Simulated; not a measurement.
A barrier at the coupled-cluster level

Start structure (CH5ClO2Si, singlet), relaxed at PBE0-D4/def2-TZVP:

Si1  (0.056, 1.066, 0.350)
O2  (1.513, 0.740, 1.003)
O3  (-0.403, -0.007, -0.782)
C4  (-0.619, -1.378, -0.518)
H5  (0.316, -1.883, -0.257)
H6  (-0.884, 1.102, 1.483)
Cl7  (0.086, 2.864, -0.618)
H8  (2.295, 0.852, 0.459)
H9  (-1.335, -1.522, 0.299)
H10  (-1.026, -1.834, -1.420)
(Å)

The step: CH₅ClO₂Si ([CH3][O][SiH]([OH])[Cl]) → CH₃ClOSi ([Cl][SiH]1[CH2][O]1) + H₂O; bonds formed: Si1–C4, O2–H5; bonds broken: Si1–O2, C4–H5. Computed with an electronic-structure code (basis: def2-TZVPP and def2-QZVPP); correlated methods freeze the cores. Extrapolation: Hartree–Fock as exp(−7.88 √X), correlation as X^−2.97. Energies below are by CCSD(T) at an estimated basis limit (MP2 extrapolated from triple and quadruple zeta, plus CCSD(T) − MP2 in triple zeta).

(1) What are the electronic barrier and the energy of the step, from the start structure to the end structure? (Judge from chemistry; the value comes from the calculation.)

The T1 diagnostic stays at or below 0.013.

## Answers

(1) Computed: Barrier 81.32 kcal/mol; step energy 67.33 kcal/mol (uphill); reverse barrier, their difference, 13.98 kcal/mol. Barrier and step energy count from the start structure, the reverse barrier from the end structure.

The saddle point: One imaginary mode of 637i cm⁻¹.
```json
{"pair": "Si1–C4", "start (Å)": "2.68", "saddle (Å)": "1.96", "end (Å)": "1.80"}
{"pair": "O2–H5", "start (Å)": "3.15", "saddle (Å)": "1.05", "end (Å)": "0.96"}
{"pair": "Si1–O2", "start (Å)": "1.63", "saddle (Å)": "1.85", "end (Å)": "2.44"}
{"pair": "C4–H5", "start (Å)": "1.09", "saddle (Å)": "1.79", "end (Å)": "3.12"}
```

Zero-point energy (harmonic, PBE0-D4): ZPE is 42.44 kcal/mol at the start and 40.12 kcal/mol at the saddle, so the barrier goes from 81.32 to 78.99 kcal/mol.

Labels in which every atom is bracketed show which atoms are joined, not bond orders.

For scale, one of the runs: CCSD(T)/def2-TZVPP, 247 basis functions, launched by `dft run in.yaml --threads 4 --pin off --events-out ev --progress --plain --max-ram 9574MiB`. The run took 2.6 min on 4 CPU threads of an Arm Neoverse V1 (shared host), with 5.1 GiB of host memory at its peak.
